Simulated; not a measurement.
Relaxation of C2H11BOSi2 (17 atoms, charge 0, multiplicity 1), to a largest force component of 0.015 eV/Å in at most 40 steps.

Computed with an electronic-structure code, RKS PBE0-D4/STO-3G.

```xyz
17
Properties=species:S:1:pos:R:3:forces:R:3
B 1.571 0.827 -1.543 -1.34 1.39 0.24
C 1.710 0.312 -0.082 1.08 0.91 0.51
Si 0.680 -1.246 0.147 3.18 -1.24 1.27
C -1.042 -0.954 -0.134 -5.14 -0.56 -1.27
Si -1.809 0.214 1.120 -0.06 0.72 0.74
O -1.211 1.820 0.858 0.41 -0.77 1.85
H 2.479 0.972 -2.273 0.04 -0.43 -0.05
H 0.496 1.244 -1.929 0.97 -0.57 0.29
H 1.398 1.100 0.694 0.09 -1.20 -1.37
H 2.788 0.084 0.110 -0.89 0.02 0.17
H 1.179 -2.269 -0.762 -0.04 0.20 0.17
H 0.933 -1.734 1.548 -0.40 0.39 -1.27
H -1.326 -0.531 -1.165 0.87 -0.91 1.64
H -1.671 -1.923 -0.023 1.45 1.68 -0.39
H -3.279 0.220 1.030 0.50 -0.18 -0.06
H -1.428 -0.186 2.507 -0.23 0.42 -1.10
H -1.487 2.052 -0.063 -0.49 0.14 -1.37
```

Where does it end, and by what steps?

The forces met the threshold. Limits of this set-up: minimal basis. After 17 steps the energy has fallen by 0.776 eV; H9 moved furthest, 0.69 Å.

```csv
step,energy less start (eV),largest force component (eV/Å),accepted
0,0.0000,5.139,yes
1,-0.3486,2.603,yes
2,-0.6243,0.748,yes
3,-0.6834,0.312,yes
4,-0.7282,0.398,yes
5,-0.7352,0.349,yes
6,-0.7500,0.302,yes
7,-0.7662,0.262,yes
8,-0.7712,0.096,yes
9,-0.7716,0.098,yes
10,-0.7741,0.058,yes
11,-0.7749,0.096,yes
12,-0.7750,0.058,yes
13,-0.7757,0.051,yes
14,-0.7759,0.027,yes
15,-0.7761,0.019,yes
16,-0.7762,0.017,yes
17,-0.7763,0.009,yes
```

```xyz
17
Properties=species:S:1:pos:R:3
B 1.606 0.788 -1.564
C 1.508 0.499 -0.069
Si 0.739 -1.233 0.011
C -1.121 -1.039 -0.055
Si -1.761 0.238 1.155
O -0.852 1.700 1.047
H 2.610 0.658 -2.158
H 0.643 1.077 -2.172
H 0.754 1.123 0.462
H 2.462 0.487 0.464
H 1.198 -2.097 -1.055
H 1.120 -1.840 1.266
H -1.419 -0.763 -1.071
H -1.601 -1.999 0.159
H -3.170 0.494 0.926
H -1.564 -0.221 2.509
H -1.173 2.127 0.184
```

Whether the end is a true minimum wasn't checked by a vibrational analysis.

Time of the run: 100 s on 1 thread of Arm Neoverse V1 (shared host), peak memory 0.16 GiB.
